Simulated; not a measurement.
Values are calculated unless marked as measured or tabulated.
Dispersion coefficients C6 (hartree bohr^6) between ground-configuration atoms and ions, from the Casimir-Polder integral (3/pi) of alpha_A(iw) alpha_B(iw). Level of theory: scalar-relativistic Kohn-Sham, LB94 model potential, spin-unpolarised, spherical densities, finite nucleus; Fermi nuclear charge, rms radius of each element as measured or else 0.836 A^(1/3) + 0.57 fm (a radial shooting solver on a logarithmic mesh with Libxc functionals). Response by self-consistent Sternheimer equations with the Hartree and adiabatic LDA kernel, the relativistic mass of each level held fixed and spin-orbit coupling left out. For heavy and open-shell atoms this level of theory can miss by tens of per cent.

C6      La+      S   Pa2+    Ir+    W2+    Br+
La+   282.4
S     195.2  137.3
Pa2+  202.4  140.7  152.1
Ir+   213.5  148.9  157.7  164.9
W2+   136.3  94.97  103.6  107.1  70.84
Br+   141.1  99.40  105.8  110.2  72.02  74.39

Static polarisabilities (bohr^3): La+ ([Xe] 5d2) 35.10, S ([Ne] 3s2 3p4) 20.06, Pa2+ ([Rn] 5f2 6d1) 19.59, Ir+ ([Xe] 4f14 5d7 6s1) 20.97, W2+ ([Xe] 4f14 5d4) 11.85, Br+ ([Ar] 3d10 4s2 4p4) 12.15. The combination rule 2 Ca Cb / ((alpha_b/alpha_a) Ca + (alpha_a/alpha_b) Cb) gives 72.60 for W2+-Br+, against 72.02 from the integral.

Cost: 6 timed runs behind this needed 0.2 to 0.87 s of wall time each (median 0.58 s), on one thread (processor not recorded).
